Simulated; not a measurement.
Harmonic frequencies (cm⁻¹) at PBE0-D4/def2-TZVP from the program: 70, 87, 136, 233, 358, 394, 509, 584, 643, 744, 862, 1009, 1059, 1247, 1469, 1566, 1984, 2511, 2583, 3613, 3704.

Each molecule was computed in one conformer, which needn't be the lowest.

(1) Which molecule is it?
A. `OB[NH][AlH2]`
B. `B[O][AlH][NH2]`
C. `C=[C]1[O][Al]1[OH]`
D. `FB1OC=CO1`

Results:

(1) B.

Wall-clock times of runs on species here: PBE0-D4/def2-TZVP vibrational analysis (4 runs), 1.8 to 2.3 min each. They ran on 2 threads of Arm Neoverse V1 or Arm Neoverse V2. Shared hosts; development build.
